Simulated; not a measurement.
# Counterpoise correction, worked out

The pair of CH$_{2}$O (SMILES C=O, atoms 1–4) and SiH$_{3}$Cl (SMILES [SiH3]Cl, atoms 5–9), both closed shells, in one local arrangement (a lower one may exist), relaxed at PBE0-D4/def2-TZVP:

```json
{"atom": "C1", "x (Å)": "-0.1786", "y (Å)": "0.4707", "z (Å)": "-2.0892"}
{"atom": "O2", "x (Å)": "0.4923", "y (Å)": "0.8596", "z (Å)": "-1.1765"}
{"atom": "H3", "x (Å)": "-0.0721", "y (Å)": "0.8928", "z (Å)": "-3.1075"}
{"atom": "H4", "x (Å)": "-0.9333", "y (Å)": "-0.3270", "z (Å)": "-1.9577"}
{"atom": "Si5", "x (Å)": "0.2365", "y (Å)": "-0.2956", "z (Å)": "1.7131"}
{"atom": "Cl6", "x (Å)": "-1.1928", "y (Å)": "-1.4230", "z (Å)": "0.7390"}
{"atom": "H7", "x (Å)": "1.5592", "y (Å)": "-0.5625", "z (Å)": "1.1120"}
{"atom": "H8", "x (Å)": "0.2262", "y (Å)": "-0.7468", "z (Å)": "3.1267"}
{"atom": "H9", "x (Å)": "-0.1376", "y (Å)": "1.1317", "z (Å)": "1.6404"}
```

Basis: def2-TZVPPD; cores frozen in the correlated methods.

CCSD(T) total energies in eV:

| system | geometry | basis functions | energy |
| --- | --- | --- | --- |
| pair | pair | all | -23536.96928 |
| CH$_{2}$O | as in the pair | all (partner as ghosts) | -3111.35932 |
| SiH$_{3}$Cl | as in the pair | all (partner as ghosts) | -20425.48436 |
| CH$_{2}$O | as in the pair | its own | -3111.35075 |
| SiH$_{3}$Cl | as in the pair | its own | -20425.46357 |
| CH$_{2}$O | free (PBE0-D4 minimum) | its own | -3111.34810 |
| SiH$_{3}$Cl | free (PBE0-D4 minimum) | its own | -20425.46928 |

Problem. Work out the interaction energy with and without the counterpoise correction, the superposition error, and the binding energy from the relaxed fragments.

Solution. Without correction: -23536.96928 − (-3111.35075) − (-20425.46357) = -0.15496 eV.
With correction (each fragment in the whole basis): -23536.96928 − (-3111.35932) − (-20425.48436) = -0.12560 eV = -2.90 kcal/mol.
The superposition error is the difference, 0.02936 eV, 19 % of the uncorrected value: each fragment borrows its partner's functions.
Deformation from the free shapes: -0.00265 eV for CH$_{2}$O and 0.00571 eV for SiH$_{3}$Cl (a small negative value is possible, since the free shapes are minima of another method).
Binding energy from relaxed fragments: -0.12560 + (-0.00265) + 0.00571 = -0.12254 eV = -2.83 kcal/mol (electronic, without zero-point energy; negative means bound). For comparison, the corrected interaction energy by CCSD(T) at an estimated basis limit (MP2 extrapolated from triple and quadruple zeta, plus CCSD(T) − MP2 in triple zeta) is -0.147 eV; triple zeta with the correction binds less.

T1 diagnostic: at most 0.017.

For scale, one of the runs: CCSD(T)/def2-TZVPPD, 261 basis functions, launched by `dft run in.yaml --threads 4 --pin off --events-out ev --progress --plain --max-ram 9574MiB`. Time: 36 s of wall clock on 4 CPU threads of an AMD EPYC 9R45; the host was shared. Peak host memory: 5.9 GiB.
